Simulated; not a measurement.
The same path of ClGe2H5O + H2 (11 atoms, charge 0, multiplicity 1) was run twice with different band settings. Lost on the way: Ge1–Ge2, H10–H11. Made: Ge1–H10, Ge2–H11.

Method: RKS PBE-D4/def2-SVP.

Relaxed end points:

```xyz
11
Properties=species:S:1:pos:R:3
Ge -0.064 0.466 0.044
Ge -0.148 0.373 2.483
H -1.604 0.040 2.897
H 0.807 -0.727 3.003
H 0.251 1.747 3.082
H 1.280 0.807 -0.644
O -1.196 1.680 -0.640
H -2.100 1.555 -0.295
Cl -0.675 -1.540 -0.636
H 1.034 -3.127 1.112
H 1.502 -3.467 1.620
```

```xyz
11
Properties=species:S:1:pos:R:3
Ge 0.044 -0.622 -0.851
Ge 0.194 0.043 3.260
H -1.283 -0.343 2.984
H 0.521 -0.291 4.740
H 0.408 1.553 3.012
H 1.476 -0.135 -1.149
O -0.659 0.668 0.181
H -1.583 0.468 0.423
Cl -1.076 -0.729 -2.722
H -0.077 -2.018 -0.187
H 1.122 -0.788 2.337
```

Common settings: spring 5.0 eV/Å²; optimiser quadratic models (default); start path through a guess of the saddle point; force threshold 0.05 eV/Å; iteration limit 60; end points relaxed.

| run | movable images | climbing image |
| --- | --- | --- |
| 1 | 7 | yes |
| 2 | 1 | no |

Q: What does each run give, and how far can it be trusted?

A: Run 1: converged after 41 iterations, highest image 2.569 eV above the first end. Neighbouring images differ by up to 2.1 eV, so the band resolves the path poorly. A vibrational analysis at the climbing image gives one clearly imaginary mode, 1248i cm⁻¹: a first-order saddle point.
Run 2: converged after 46 iterations, highest image 0.114 eV above the first end. No image climbed, so the highest image needn't sit at the top of the path. A band with more images between the same ends climbed to 2.57 eV, so this one has probably stepped over the top. So few images can step over the top or miss a turn of the path.
The orbitals stay closed-shell, which can raise the energy where a bond breaks towards radicals; this wasn't checked here.

Wall time of the runs: PBE-D4/def2-SVP relaxation (2 runs, 11 atoms), 20 to 38 s each; PBE-D4/def2-SVP vibrational analysis, 69 s; PBE-D4/def2-SVP path search (2 runs, 11 atoms), 80 s to 7.5 min each. They ran on 4 threads of Arm Neoverse V1. Launch command: `dft run input.yaml --threads 4 --pin off --max-ram 5120MiB --backend cpu --events-out ev --progress --plain --runs-dir out`. Each time covers all that its run computed. The hosts were shared, so the times are rough. The program was a development build.
